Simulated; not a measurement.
One start relaxed at several levels (unnamed code in def2-TZVP with def2 ECPs; PBE unrestricted, r2SCAN unrestricted, B3LYP (VWN5) unrestricted, PBE0 unrestricted): InCl3, multiplicity 1.

```xyz
4

In    -0.0032     0.0051     0.0016
Cl     2.2476    -0.2465    -0.4797
Cl    -0.8744    -0.9935     1.8738
Cl    -1.3700     1.2348    -1.3957
```
Charge 0, spin multiplicity 1.

Bonds are judged by distance (1.2 times the sum of covalent radii, 1.32 for bridging hydrogen, 1.5 where pieces are held stiffly; atoms across a flat four-ring of two O, N, S or halogen bridges, and doubly bridged s-block atoms, are not joined).

| level | first stationary point | lowering from it (kcal/mol) | final structure | point group | Cl–In bonds (Å) | lowest mode (cm⁻¹) | rough cost (core-s, shared machine) |
|---|---|---|---|---|---|---|---|
| PBE | minimum | 0.0 | same bonds, trigonal planar | D3h | 2.317 | 86 | 90 |
| r2SCAN | minimum | 0.0 | same bonds, trigonal planar | D3h | 2.298 | 88 | 200 |
| B3LYP (VWN5) | minimum | 0.0 | same bonds, trigonal planar | D3h | 2.318 | 89 | 200 |
| PBE0 | minimum | 0.0 | same bonds, trigonal planar | D3h | 2.294 | 90 | 200 |

No other multiplicity that converged ends lower. At the end point <S²> = 0.00. Spin–orbit coupling is left out, which matters for heavy atoms.
